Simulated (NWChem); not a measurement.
System: C₂H₆Al₂Cl₄; SMILES of its parts [Al]([CH3])([Cl])[Cl].[Cl][Al]([Cl])[CH3]

```xyz
14

Al     0.0000     1.2766     0.0000
Al     0.0000    -1.2772     0.0000
C     -0.1715    -0.0003     1.6588
H      0.3556     0.8468     2.1418
H      0.3564    -0.8470     2.1417
H     -1.2135    -0.0007     2.0099
Cl     1.8121     2.3498     0.0854
Cl    -1.8122     2.3495    -0.0854
C      0.1718    -0.0003    -1.6587
H     -0.3561    -0.8470    -2.1417
H      1.2138    -0.0007    -2.0097
H     -0.3553     0.8468    -2.1419
Cl     1.8121    -2.3504     0.0852
Cl    -1.8122    -2.3502    -0.0852
```
Atoms are numbered in this order, from 1.

Results from NWChem. Pople sets run with spherical d functions. Structure relaxed at the PBE0/def2-SVP level. Not confirmed as a minimum by frequencies. Atomic charges in e: unrestrained fits to the electrostatic potential beside Mulliken populations; buried atoms are poorly determined by the fit.

For level B3LYP/def2-SVP:

| Property | Result |
|---|---|
| ESP Al1 | 0.50 |
| Mulliken Al1 | 0.59 |
| ESP Al2 | 0.51 |
| Mulliken Al2 | 0.59 |
| ESP C3 | -0.40 |
| Mulliken C3 | -0.38 |

**Question.** Estimate the same quantities for level Hartree-Fock/6-31G*.

**Answer.** The ESP Al1 is 0.82. The Mulliken Al1 is 0.89 and the ESP Al2 comes out as 0.83. The Mulliken Al2 is 0.89 and the ESP C3 is -0.64. The Mulliken C3 is -1.03.
